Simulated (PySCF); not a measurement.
Someone meant to run CASSCF(4,6)/6-31G* in PySCF on C2H6N (SMILES C[CH-]N), charge -1, singlet, geometry from GFN2-xTB.

Input for PySCF:
```python
from pyscf import gto, scf, mcscf
import numpy

mol = gto.M(
    atom='''
C     1.173794   -0.298885   -0.030648
C    -0.000619    0.690498   -0.119470
N    -1.281756   -0.073605    0.018756
H     2.131807    0.237138    0.010824
H     1.167587   -1.007128    0.848546
H     1.205745   -0.944680   -0.924685
H     0.048015    1.289231    0.846587
H    -1.253289   -0.753268    0.806942
H    -1.366625   -0.655738   -0.818802
''',
    basis='6-31g*',
    charge=-1,
    spin=0,
    verbose=4,
)

mf = scf.RHF(mol)
mf.kernel()
mc = mcscf.CASSCF(mf, 6, 4)
mc.fix_spin_(ss=0.0)
mc.max_cycle_macro = 1
mc.kernel()
occ = numpy.linalg.eigvalsh(mc.fcisolver.make_rdm1(mc.ci, mc.ncas, mc.nelecas))[::-1]
ss = mc.fcisolver.spin_square(mc.ci, mc.ncas, mc.nelecas)[0]
print('natural occupations', occ.round(4), ' <S^2>', round(ss, 4))
```

What the program printed (banner, timings and long lists left out):

```
CAS (2e+2e, 6o), ncore = 11, nvir = 37
max_cycle_macro = 1
max_cycle_micro = 4
conv_tol = 1e-07
conv_tol_grad = None
orbital rotation max_stepsize = 0.02
orbital rotation threshold for CI restart = 0.01
augmented hessian ah_max_cycle = 30
augmented hessian ah_conv_tol = 1e-12
augmented hessian ah_linear dependence = 1e-14
augmented hessian ah_level shift = 1e-08
augmented hessian ah_start_tol = 2.5
augmented hessian ah_start_cycle = 3
augmented hessian ah_grad_trust_region = 3
kf_trust_region = 3
kf_interval = 4
ci_response_space = 4
ci_grad_trust_region = 3
with_dep4 0
natorb = False
canonicalization = True
sorting_mo_energy = False
ao2mo_level = 2
internal_rotation = False
******** <class 'pyscf.fci.addons.SpinPenaltyFCISolver'> ********
max. cycles = 50
conv_tol = 1e-08
davidson only = True
linear dependence = 1e-12
level shift = 0.001
max iter space = 12
nroots = 1
pspace_size = 400
spin = None
CASCI E = -133.526516757909  S^2 = 0.0000000
Set conv_tol_grad to 0.000316228
macro iter   1 ( 21 JK    4 micro), CASSCF E = -133.530100821473  dE = -3.58406356e-03  S^2 = 0.0000000
               |grad[o]|=0.0035  |grad[c]|=0.0206  |ddm|=0.0184  |maxRot[o]|=0.212
1-step CASSCF not converged,   1 macro ( 21 JK   4 micro) steps
CASSCF canonicalization
Density matrix diagonal elements [1.99797569e+00 1.99164698e+00 4.53459068e-03 6.14595080e-04
 4.26546034e-03 9.62678155e-04]
CASSCF energy = -133.530100821473
CASCI E = -133.530100821473  E(CI) = -2.52971421983420  S^2 = 0.0000000
natural occupations [1.9982e+00 1.9917e+00 8.2000e-03 1.6000e-03 2.0000e-04 1.0000e-04]  <S^2> 0.0
```

**Question.** What went wrong, and how is it mended?

**Answer.** max_cycle_macro is too small. The run doesn't converge: `1-step CASSCF not converged,   1 macro ( 21 JK   4 micro) steps`. Mend: leave the default.
```diff
 mc.fix_spin_(ss=0.0)
-mc.max_cycle_macro = 1
 mc.kernel()
```
The mended run converges to -133.58206 Eh.
